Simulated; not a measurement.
A geometry optimisation was started from the structure below. TiF2Cl2, start shape: square planar, trans Cl/F, Cl/F.

```xyz
5

Ti    -0.0933    -0.0933     0.0000
Cl     2.6238    -0.0933     0.0000
Cl    -0.0933     2.6238     0.0000
F     -2.3438    -0.0933     0.0000
F     -0.0933    -2.3438     0.0000
```
Charge 0, spin multiplicity 1.

Calculation: B3LYP (VWN5)/def2-TZVP, restricted as run.

After 7 energy evaluations the energy has fallen by 5.32 eV and the intended bonds are there, in a shape that is square planar, trans Cl/F, Cl/F. The end point (C2v): first-order saddle, 168i cm⁻¹. The lowest imaginary mode moves mainly F4, F5. The symmetry of the start probably held the run here.
Followed downhill from there, the structure relaxes by a further 2.42 eV and now the bonds are those of the previous point, in a shape that is tetrahedral (now against before: Cl–Ti 2.19 against 2.25 Å; sorted bond angles differing by up to 69°). The end point (C2v): minimum.

Final distances Ti1–Cl2 2.186 Å, Ti1–Cl3 2.186 Å, Ti1–F4 1.747 Å, Ti1–F5 1.747 Å; angles at Ti1 109, 109, 109, 109, 109, 110°.

Bonds are judged by distance (1.2 times the sum of covalent radii, 1.32 for bridging hydrogen, 1.5 where pieces are held stiffly; atoms across a flat four-ring of two O, N, S or halogen bridges, and doubly bridged s-block atoms, are not joined).
